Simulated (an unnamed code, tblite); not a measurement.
Removing and adding an electron: V(NEt2)Me3 (C₇H₁₉NV). Total charge 0; doublet. Geometry: PBE-D4/def2-SVP. The unnamed code, gas phase; energy differences of separate SCF runs; the oxidised species is a singlet (the triplet lies 1.18 eV higher at PBE0-D4/def2-TZVP); the reduced species is a triplet (the singlet lies 1.26 eV higher at PBE0-D4/def2-TZVP).

Cartesian coordinates in Å:
```
V 0.914 0.512 0.678
N -0.322 -0.290 -0.396
C -0.615 -1.718 -0.333
C -1.938 -2.057 0.363
C -1.161 0.533 -1.262
C -0.845 0.380 -2.755
H 0.223 -2.212 0.205
H -0.605 -2.154 -1.361
H -1.953 -1.650 1.394
H -2.813 -1.643 -0.179
H -2.076 -3.156 0.420
H -2.240 0.314 -1.077
H -1.017 1.596 -0.966
H 0.214 0.645 -2.956
H -1.008 -0.660 -3.107
H -1.494 1.043 -3.364
C 2.473 -0.689 1.184
H 3.186 -0.151 1.849
H 3.020 -1.072 0.294
H 2.053 -1.552 1.749
C -0.163 0.940 2.346
H 0.569 1.463 3.007
H -0.531 0.033 2.874
H -1.022 1.619 2.157
C 1.685 2.229 -0.098
H 2.509 2.586 0.561
H 0.883 3.002 -0.096
H 2.073 2.110 -1.133
```

The xTB rows come from tblite. Correlated methods freeze 13 core orbitals; core or outer-core shells of V are correlated, in sets that lack core-valence functions. No other spin state of charge 0 was run.

```csv
level,−HOMO (eV),vertical IE (eV),−LUMO (eV),vertical EA (eV),HOMO–LUMO gap (eV),IE − EA (eV),remarks
GFN1-xTB,–,12.09,–,6.33,–,5.75,–
GFN2-xTB,–,10.77,–,4.64,–,6.13,–
PBE-D4/def2-TZVP,3.61,6.40,2.76,0.23,0.85,6.17,HOMO above zero (-1 triplet)
PBE0-D4/def2-TZVP,6.12,6.99,1.67,0.69,4.45,6.30,HOMO above zero (-1 triplet)
PBE-QIDH/def2-TZVP,–,6.76,–,0.68,–,6.07,test for broken spin undecided (+1 singlet)
```

Relaxing the oxidised species (PBE-D4/def2-SVP) changes its energy by -0.18 eV at PBE-D4/def2-TZVP, so the adiabatic ionisation energy to this nearest minimum is 6.22 eV. At PBE0-D4/def2-TZVP it is 6.71 eV.     A HOMO above zero means that the electron is unbound at that level or that self-interaction error raises the level; the energy of removing that electron tells which. HOMO and LUMO are the levels of the spin that leaves or enters (xTB has no such levels and no spin-polarisation term). Other spin states of the ions may lie lower, which would lower the ionisation energy or raise the affinity. Raw xTB energy differences between charge states are shifted by several eV; the methods need an empirical correction for them. Sets without diffuse functions give affinities that are too small.

Timing (inputs of 28 atoms), wall time on Intel Xeon at 2.5 GHz: PBE-D4/def2-TZVP single point in the unnamed code (4 runs), 11 to 23 s each on 6 threads; PBE0-D4/def2-TZVP single point in the unnamed code (3 runs), 24 to 88 s each on 6 threads. The hosts were shared, and the unnamed code was a development build.
